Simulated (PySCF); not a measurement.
Geometries of 4 isomers of C3H7BO2, from PBE0-D3(BJ)/def2-SVP geometry optimisation, gas phase in PySCF 2.14.0. One conformer each, no zero-point energy, no frequencies.

Task: Which isomer lies lowest at this level?
A.
```xyz
13
angstrom
B      2.058   -0.394    1.242
C      0.732   -0.241    0.445
O     -0.435   -0.734    1.033
C     -1.503   -0.262    0.246
C     -0.896    0.925   -0.539
O      0.414    1.028   -0.038
H      2.183   -1.327    1.994
H      2.986    0.326    0.970
H      1.015   -0.913   -0.436
H     -2.328    0.032    0.912
H     -1.871   -1.048   -0.440
H     -1.416    1.878   -0.367
H     -0.890    0.721   -1.627
```
B.
```xyz
13
angstrom
C     -1.272   -0.859   -0.606
C     -0.279   -0.328    0.400
C      0.026    1.181    0.267
O      1.440    1.280    0.227
B      1.944    0.017    0.173
O      0.994   -0.954    0.232
H     -0.942   -0.630   -1.632
H     -1.373   -1.949   -0.510
H     -2.263   -0.405   -0.450
H     -0.630   -0.564    1.421
H     -0.363    1.770    1.113
H     -0.394    1.602   -0.662
H      3.118   -0.217    0.082
```
C.
```xyz
13
angstrom
B     -0.603    1.621    0.217
O      0.741    1.440    0.125
C      1.267    0.162   -0.167
C      0.332   -0.939    0.294
C     -1.058   -0.691   -0.261
O     -1.502    0.618    0.031
H     -1.018    2.722    0.480
H      2.250    0.082    0.323
H      1.441    0.088   -1.256
H      0.290   -0.947    1.397
H      0.706   -1.923   -0.026
H     -1.066   -0.836   -1.356
H     -1.788   -1.396    0.165
```
D.
```xyz
13
angstrom
C      2.190    0.293    0.452
B      0.675    0.079    0.142
O      0.214   -0.642   -0.926
C     -1.201   -0.617   -0.916
C     -1.576    0.238    0.314
O     -0.340    0.605    0.896
H      2.353    0.640    1.481
H      2.765   -0.630    0.285
H      2.604    1.053   -0.231
H     -1.586   -1.647   -0.846
H     -1.568   -0.183   -1.860
H     -2.139    1.146    0.041
H     -2.178   -0.320    1.049
```

Result: D. That is `CB1OCCO1`, 7.9 kcal/mol below the next.

```csv
SMILES,atoms numbered as above,E (Eh),relative (kcal/mol),relative (kJ/mol),dipole (D)
CB1OCCO1,[CH3:1][B:2]1[O:3][CH2:4][CH2:5][O:6]1,-293.38426,0.0,0.0,1.72
C[C@@H]1COBO1,[CH3:1][C@@H:2]1[CH2:3][O:4][BH:5][O:6]1,-293.37162,7.9,33.2,2.51
B1OCCCO1,[BH:1]1[O:2][CH2:3][CH2:4][CH2:5][O:6]1,-293.37156,8.0,33.3,3.14
BC1OCCO1,[BH2:1][CH:2]1[O:3][CH2:4][CH2:5][O:6]1,-293.21719,104.8,438.7,1.81
```

As drawn, the lowest has a B–O bond, which the highest lacks.

Timing: 4 timed runs behind this (PBE0-D3(BJ)/def2-SVP geometry optimisation; inputs of 13 atoms) needed 19 to 84 s of wall time each, on one thread of Arm Neoverse N1 or Arm Neoverse V2 (where recorded). Some hosts were shared with other jobs, which can slow a run.
